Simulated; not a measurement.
Charge is removed step by step from the 7p (averaged over the sub-levels emptied) level of Ts, starting from [Rn] 5f14 6d10 7s2 7p5. Method: Dirac Kohn-Sham, LDA (Slater exchange, Perdew-Wang correlation), spin-unpolarised, spherical densities, point nucleus; open shells are shared between the two j in proportion to 2j + 1; computed with a radial shooting solver on a logarithmic mesh with Libxc functionals.

removed (e)	E - E(0) (eV)	eigenvalue (eV)	E minus straight line (eV)
0	0.000	-7.581	0.000
0.125	1.000	-8.429	-0.390
0.25	2.108	-9.297	-0.673
0.375	3.325	-10.182	-0.847
0.5	4.654	-11.083	-0.909
0.625	6.097	-12.001	-0.857
0.75	7.655	-12.934	-0.689
0.875	9.331	-13.881	-0.404
1	11.126	-14.841	0.000

Removing the whole electron costs 11.126 eV by Delta-SCF, against 7.581 eV from minus the eigenvalue at the starting occupation. Slater's transition state (half an electron removed) gives 11.083 eV. Integrating minus the eigenvalue over the occupation (Janak's theorem) gives 11.126 eV. The mean slope of the eigenvalue, de/dn, is 7.26 eV per electron.

Time and hardware: 9 timed runs behind this took 0.25 to 0.26 s of wall time each (median 0.25 s), on one thread (processor not recorded).
